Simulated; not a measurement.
Neutral helium, 2 electrons, occupied as [He] (the NIST ground configuration).

Calculated with a radial shooting solver on a logarithmic mesh with Libxc functionals: scalar-relativistic Kohn-Sham, PW91, spin-polarised, spherical densities, finite nucleus; Gaussian nuclear charge, rms radius 1.6755 fm.

Energy parts (eV):
| part | energy |
|---|---|
| total | -78.917 |
| kinetic | 77.914 |
| electron-nucleus | -183.353 |
| Hartree | 55.218 |
| exchange-correlation | -28.695 |

Orbitals (lengths in bohr, moments of r in powers of bohr; r(90%) holds 90 % of the orbital's charge):
orbital,occ.,eigenvalue (eV),r(90%)
1s,2,-15.8718,1.74

The highest occupied level is 1s at -15.872 eV. The electron density at the nucleus is 3.709 e/bohr^3 (large components only).

The calculation behind this took 0.07 s of wall time on one thread (processor not recorded).
